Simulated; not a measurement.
Consider the ligand exchange at a Ge–O bond: `[CH3][GeH2][O]C=O` + `N=CO` → `[CH3][GeH2]/[N]=C\O` + `O=CO`.

Calculated with an electronic-structure code (gas phase, PBE0-D4/def2-TZVP geometries, no zero-point term in ΔE). CBS: MP2 limit from def2 TZ/QZ plus the TZ coupled-cluster correction, frozen cores. This one scheme is used for every species. DFT in def2-TZVPP. For Ge outer-core shells are correlated without core-valence functions, which leaves a few kJ/mol of doubt a bond. Scalar relativity is left out up to krypton. One conformer a species, not always the lowest.

Problem. Is it downhill or uphill in electronic energy at CCSD(T)/CBS, and by how much? (Estimate.)

Solution. The calculation gave: Uphill: ΔE = +0.47 eV.

Problem. What do these levels give: PBE-D4, PBE, r2SCAN, CCSD(T)/def2-TZVPP, HF/CBS(def2), CCSD/CBS(def2)? (Estimate.)

Solution. The calculation gave: PBE-D4 0.42, PBE 0.42, r2SCAN 0.47, CCSD(T)/def2-TZVPP 0.47, HF/CBS(def2) 0.57, CCSD/CBS(def2) 0.48 eV.

Largest T1 diagnostic among the species: 0.016.

In def2-TZVPP, CCSD(T) changes the Hartree–Fock value by −0.09 eV (the triples alone add −0.02 eV) and MP2 changes it by −0.12 eV.

Wall-clock times of runs on species here (5 to 12 atoms): PBE-D4/def2-TZVPP single point (4 runs), 0.9 to 3.1 s each; CCSD(T)/def2-TZVPP single point (4 runs), 8 s to 6.6 min each. They ran on 2 to 4 threads of various AMD EPYC and Arm Neoverse processors. The hosts were shared, and the program was a development build.
